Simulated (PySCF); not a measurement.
Several molecules and their computed UV-vis stick spectra, shuffled. Computed with TDDFT B3LYP/def2-SVPD, vertical, gas phase, core orbitals frozen in the response in PySCF 2.14.0, density-fitted response routines. Geometries: PBE0-D3(BJ)/def2-SVP; one conformer of each isolated species. Triplets are in the Tamm–Dancoff approximation. Relativistic effects are left out although some hold elements past zinc. Ions are computed without counter-ions or solvent.

A. `N#[C][Mg][C]#N`
B. `ClC1=CCCC1`
C. `ClC(=C)/C=C\C`
D. `C(CCC)C(=O)OC`
E. `O=C([O-])/C=C/[O][GeH3]`

Lowest singlet levels (six at most, fewer where fewer were computed) with oscillator strengths:

1. 5.89 eV (f 0.001); 7.24 eV (f 0.015); 7.77 eV (f 0.069); 7.92 eV (f 0.009); 7.97 eV (f 0.010); 7.99 eV (f 0.032); T1 5.38 eV
2. 6.05 eV (f 0.004); 6.31 eV (f 0.248); 6.40 eV (f 0.004); 7.02 eV (f 0.003); 7.03 eV (f 0.001); 7.09 eV (f 0.001); T1 4.05 eV
3. 3.15 eV (f 0.000); 3.32 eV (f 0.028); 3.50 eV (f 0.000); 3.58 eV (f 0.001); 3.65 eV (f 0.004); 3.92 eV (f 0.005)
4. 6.15 eV (f 0.000); 6.19 eV (f 0.000); 6.26 eV (f 0.000 summed over 2 states); 6.31 eV (f 0.000 summed over 2 states); 6.44 eV (f 0.000 summed over 2 states); 6.77 eV (f 0.002 summed over 2 states); T1 5.38 eV
5. 5.21 eV (f 0.489); 5.74 eV (f 0.000); 5.96 eV (f 0.000); 6.03 eV (f 0.043); 6.26 eV (f 0.000); 6.74 eV (f 0.010)

**Question.** Match each spectrum to its molecule.

**Answer.** 1 = D, 2 = B, 3 = E, 4 = A, 5 = C.
- A: S1 at 6.15 eV, HOMO-1/HOMO→LUMO/LUMO+1 (≥83%); Löwdin shares by element: HOMO (one of a set within 0.03 eV) nitrogen 52%, carbon 43%; LUMO (one of a set within 0.03 eV) magnesium 56%, carbon 28%, nitrogen 8% or more; HOMO -9.57 and LUMO -2.21 eV.
- B: S1 at 6.05 eV, HOMO→LUMO+1 (94%); Löwdin shares by element: HOMO carbon 62% or more, chlorine 21% (atoms not listed hold the other 17%); LUMO carbon 63% or more, chlorine 11%, hydrogen 6% or more (atoms not listed hold the other 20%); HOMO -6.66 and LUMO -0.12 eV.
- C: S1 at 5.21 eV, HOMO→LUMO (96%); Löwdin shares by element: HOMO carbon 77% or more (atoms not listed hold the other 23%); LUMO carbon 78% or more (atoms not listed hold the other 22%); HOMO -6.51 and LUMO -1.40 eV; point group Cs, 3 of its 6 listed states under f = 0.0005.
- D: S1 at 5.89 eV, HOMO→LUMO (97%); S1 has the pattern of n→π* at C=O; HOMO -7.79 and LUMO -0.07 eV.
- E: S1 at 3.15 eV, HOMO→LUMO (95%); Löwdin shares by element: HOMO oxygen 89% or more, carbon 6% or more; LUMO germanium 46%, hydrogen 41% or more; HOMO -1.42 and LUMO 2.18 eV.
A and B have S1 within 0.11 eV of each other; their strongest listed levels stand at 6.77 eV (f 0.002) and 6.31 eV (f 0.248).

A slash joins orbitals within 0.01 eV of each other, whose weights are summed (≥ marks a lower bound).

Run times: 5 timed runs behind this (TDDFT B3LYP/def2-SVPD; inputs of 5 to 20 atoms) took 4.3 s to 11 min of wall time each (median 37 s), on one thread (processor not recorded).
